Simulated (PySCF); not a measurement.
The vertical singlet excitations below were computed for one of the candidates. Theory: TDDFT CAM-B3LYP/def2-SVPD, vertical, gas phase, core orbitals frozen in the response (PySCF). Geometries: PBE0-D3(BJ)/def2-SVP, one conformer each. Relativistic effects are left out although some hold elements past zinc.

```json
{"state": "S1", "ν̃ (cm⁻¹)": "53000", "f": "0.118", "main configurations (H = HOMO, L = LUMO)": "H→L+1 (43%), H→L (33%)"}
{"state": "S2", "ν̃ (cm⁻¹)": "55670", "f": "0.074", "main configurations (H = HOMO, L = LUMO)": "H-1→L (42%), H-1→L+1 (31%)"}
{"state": "S3", "ν̃ (cm⁻¹)": "56170", "f": "0.0050", "main configurations (H = HOMO, L = LUMO)": "H-2→L+1 (57%), H-2→L (24%)"}
{"state": "S4", "ν̃ (cm⁻¹)": "56450", "f": "0.031", "main configurations (H = HOMO, L = LUMO)": "H→L (36%), H→L+1 (35%), H→L+2 (14%)"}
{"state": "S5", "ν̃ (cm⁻¹)": "57950", "f": "0.0040", "main configurations (H = HOMO, L = LUMO)": "H-1→L+1 (42%), H-1→L (40%)"}
{"state": "S6", "ν̃ (cm⁻¹)": "61830", "f": "0.019", "main configurations (H = HOMO, L = LUMO)": "H→L+3 (61%), H→L+2 (20%), H→L (10%)"}
{"state": "S7", "ν̃ (cm⁻¹)": "63670", "f": "0.0079", "main configurations (H = HOMO, L = LUMO)": "H-1→L+3 (72%), H-1→L+2 (9%)"}
{"state": "S8", "ν̃ (cm⁻¹)": "64350", "f": "0.0060", "main configurations (H = HOMO, L = LUMO)": "H→L+2 (28%), H→L+4 (24%), H→L+3 (20%)"}
{"state": "S9", "ν̃ (cm⁻¹)": "64960", "f": "0.136", "main configurations (H = HOMO, L = LUMO)": "H-1→L+2 (52%), H-1→L+5 (24%)"}
{"state": "S10", "ν̃ (cm⁻¹)": "65860", "f": "0.256", "main configurations (H = HOMO, L = LUMO)": "H→L+4 (32%), H→L+5 (31%)"}
```

Triplets computed (Tamm–Dancoff): 4.70, 5.14, 6.12, 6.24 eV.

Orbital energies (eV): HOMO-3 -11.53, HOMO-2 -9.69, HOMO-1 -8.51, HOMO -8.36, LUMO 1.28, LUMO+1 1.57, LUMO+2 2.03.

**Question.** Which candidate is it?
A. `C=N[C@@H]1C[O][GeH2][O]1`
B. `C=CC#CC1CCC1`
C. `CCN1C=CC=N1`

**Answer.** C. Its S1, at 6.57 eV, is the highest among the candidates; the nearest of the others has S1 at 5.20 eV. S1 is HOMO→LUMO+1 (43%), HOMO→LUMO (33%). Löwdin shares by element: HOMO carbon 49% or more, nitrogen 28% (atoms not listed hold the other 22%); LUMO carbon 41% or more, hydrogen 12% or more (atoms not listed hold the other 47%). At the same level the other candidates give, for their lowest levels:
- `C=N[C@@H]1C[O][GeH2][O]1`: 5.07 eV (f 0.001); 6.54 eV (f 0.002); 6.92 eV (f 0.004); 7.25 eV (f 0.049); 7.33 eV (f 0.012); T1 4.28 eV; HOMO -8.91, LUMO 0.58 eV
- `C=CC#CC1CCC1`: 5.20 eV (f 0.000); 5.45 eV (f 0.333); 5.93 eV (f 0.000); 6.63 eV (f 0.000); 7.20 eV (f 0.211); HOMO -7.91, LUMO 0.35 eV

Shape of the structure used: `[CH3:1][CH2:2][n:3]1[cH:4][cH:5][cH:6][n:7]1`: C1–C2–N3–C4 107°.

Cost: 3 timed runs behind this (TDDFT CAM-B3LYP/def2-SVPD; inputs of 14 to 18 atoms) took 50 s to 6.2 min of wall time each, on one thread of Arm Neoverse V1 (where recorded). Some hosts were shared with other jobs.
